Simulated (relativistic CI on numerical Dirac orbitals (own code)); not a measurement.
# One change at a time: Bk XLI

Base calculation: Dirac-Coulomb-Breit CI, orbitals from a KLI potential per configuration, model QED (radiative potential, 1s self-energy scaled to tabulated hydrogen-like ionisation energies), unscaled Slater integrals.

Configuration list (outside the closed core [Ar] 3d10): 4s²4p⁶4d¹⁰4f¹¹, 4s²4p⁶4d⁹4f¹², 4s²4p⁶4d¹⁰4f¹⁰5s, 4s²4p⁶4d⁸4f¹³, 4s²4p⁶4d¹⁰4f⁹5s², 4s²4p⁶4d¹⁰4f¹⁰5p, 4s²4p⁵4d¹⁰4f¹², 4s²4p⁶4d¹⁰4f⁹5s5p, 4s²4p⁶4d¹⁰4f¹⁰5d, 4s²4p⁶4d¹⁰4f⁹5p², 4s²4p⁶4d⁹4f¹¹5s, 4s²4p⁶4d⁹4f¹⁰5s², 4s4p⁶4d¹⁰4f¹², 4s²4p⁴4d¹⁰4f¹³, 4s²4p⁶4d¹⁰4f¹⁰6s, 4s²4p⁵4d⁹4f¹³, 4p⁶4d¹⁰4f¹³, 4s4p⁶4d⁹4f¹³, 4s4p⁶4d¹⁰4f¹¹5s, 4s4p⁵4d¹⁰4f¹³, 4p⁶4d¹⁰4f¹²5s. Levels of other configurations are missing.

Variants: (1) P86 correlation estimate; (2) configuration mixing switched off. Shifts of the energy above 4s²4p⁶4d¹⁰4f¹¹ ⁴I°15/2, in cm⁻¹, for the lowest level and the first level of each name with at least 55 % of one term (blank where a level changes its place among those of its configuration and J or its character, or is not in the variant):

```csv
Level,Base,Δ(1),Δ(2)
4s²4p⁶4d¹⁰4f¹¹ ⁴I°15/2,0,0,0
4s²4p⁶4d¹⁰4f¹¹ ²D°5/2,106764,+2,+5939
4s²4p⁶4d¹⁰4f¹¹ ⁴I°13/2,122576,0,-95
4s²4p⁶4d¹⁰4f¹¹ ⁴F°7/2,171583,+1,+2866
4s²4p⁶4d¹⁰4f¹¹ ²K°15/2,180820,0,+106
4s²4p⁶4d¹⁰4f¹¹ ⁴G°9/2,194328,+1,+2921
4s²4p⁶4d¹⁰4f¹¹ ²P°1/2,211248,+2,+6836
4s²4p⁶4d¹⁰4f¹¹ ²I°13/2,218744,+1,+1677
4s²4p⁶4d¹⁰4f¹¹ ⁴D°7/2,234754,+2,+4365
4s²4p⁶4d¹⁰4f¹¹ ²L°17/2,234844,0,-813
4s²4p⁶4d¹⁰4f¹¹ ⁴I°11/2,267074,0,+1106
4s²4p⁶4d¹⁰4f¹¹ ²G°7/2,303893,+2,+3568
4s²4p⁶4d¹⁰4f¹¹ ²K°13/2,329214,0,+1139
4s²4p⁶4d¹⁰4f¹¹ ²L°15/2,356492,0,-572
4s²4p⁶4d¹⁰4f¹¹ ⁴D°1/2,366464,+2,+5240
4s²4p⁶4d¹⁰4f¹¹ ²F°5/2,391891,+3,+8311
4s²4p⁶4d¹⁰4f¹⁰5s ⁶I17/2,2238308,+12565,-971
4s²4p⁶4d¹⁰4f¹⁰5s ⁶I15/2,2364714,+12565,-943
```

At this charge energies of transitions that change n are usually good to better than 1 %, and those within a shell (Δn = 0) to a few per cent. Terms inside the open d or f shell come out 10 to 20 % too wide with unscaled integrals.

Ionisation energy from the two ground configurations alone: base 1874.75 eV; P86 correlation estimate 1877.05 eV. The NIST ASD value (theoretical) is 1800 eV. The gap of more than 2 % comes from missing correlation, or from a tabulated value that is itself an estimate.

LS names give the leading component of a level, which can be under half, so a name can repeat, a term be missing and a line seem to break the LS rules.

Timing: 3 timed runs behind this took 18 s of wall time each, on one thread (processor not recorded).
